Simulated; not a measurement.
Coupled-cluster diagnostics for Si3C.

Geometry of the singlet (r2SCAN-D4/def2-TZVP):

Cartesian coordinates in Å:
```
Si 0.3571 0.4637 -2.6100
Si -0.3946 -0.5246 2.8667
Si -0.0924 -0.1246 0.6981
C 0.1299 0.1855 -0.9548
```

Correlated methods freeze 16 core orbitals. The geometry of the singlet was relaxed on an unsound state (an occupied level 0.17 eV above an empty one). Another isomer (triplet) lies 1.09 eV lower at PBE0-D4/def2-TZVP; other spin states weren't run for this one.

**Question.** Estimate the CCSD(T) correlation energy, the shares of MP2 and (T), T1 and the reference's ⟨S²⟩ for: charge 0, singlet, own geometry in def2-TZVPP; and the rough time on 4 threads of Arm Neoverse V2 on a shared host.

**Answer.** 
| state | basis | correlation (eV) | MP2 share (%) | (T) share (%) | T1 | ⟨S²⟩ (pure) | wall time | remarks |
| --- | --- | --- | --- | --- | --- | --- | --- | --- |
| charge 0, singlet, own geometry | def2-TZVPP | -13.743 | 86.7 | 7.3 | 0.030 | 0.00 (0.00) | 18 s | large T1 (0.030), restricted SCF unstable |
Customary marks for T1 are 0.02 (closed shells), 0.045 (open shells) and about 0.05 (3d metals). T1 exceeds 0.02 in 1 of 1 rows and 0.045 in 0; the higher it lies, the less the single-reference result can be trusted.
